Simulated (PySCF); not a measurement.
The same groups moved round the core (cyclohexane boryl+boryl). All species are isolated molecules in the gas phase. One relaxed conformer stands for each flexible species; it need not be the lowest. Strings in code marks are SMILES.

The HOMO–LUMO gap from two functionals at the same geometries (B3LYP-D3(BJ)/def2-SVP), both in PySCF: PBE-D3(BJ)/def2-TZVP and B3LYP-D3(BJ)/def2-TZVP. B3LYP has the VWN-RPA correlation part, as in Gaussian. 

```
species                    PBE-D3(BJ)/def2-TZVP (eV)
-------------------------  -------------------------
`BC1(B)CCCCC1`                                  3.30
`B[C@H]1CC[C@@H](B)CC1`                         4.46
`B[C@H]1CC[C@@H](CC1)B`                         4.60
`C1[C@H](C[C@@H](CC1)B)B`                       4.27
`B[C@@H]1CCC[C@H](B)C1`                         4.20
`B[C@@H]1CCCC[C@@H]1B`                          4.35
`B[C@@H]1CCCC[C@H]1B`                           4.30
```

What does B3LYP-D3(BJ)/def2-TZVP give for each?


- `BC1(B)CCCCC1`: 5.12
- `B[C@H]1CC[C@@H](B)CC1`: 6.34
- `B[C@H]1CC[C@@H](CC1)B`: 6.52
- `C1[C@H](C[C@@H](CC1)B)B`: 6.16
- `B[C@@H]1CCC[C@H](B)C1`: 6.08
- `B[C@@H]1CCCC[C@@H]1B`: 6.26
- `B[C@@H]1CCCC[C@H]1B`: 6.23
Over these rows, drawn at random from the members with no instability flagged (it was tested for open shells, ions and some series alone), PBE minus B3LYP-D3(BJ): mean -1.89 eV, from -1.93 eV to -1.82 eV.
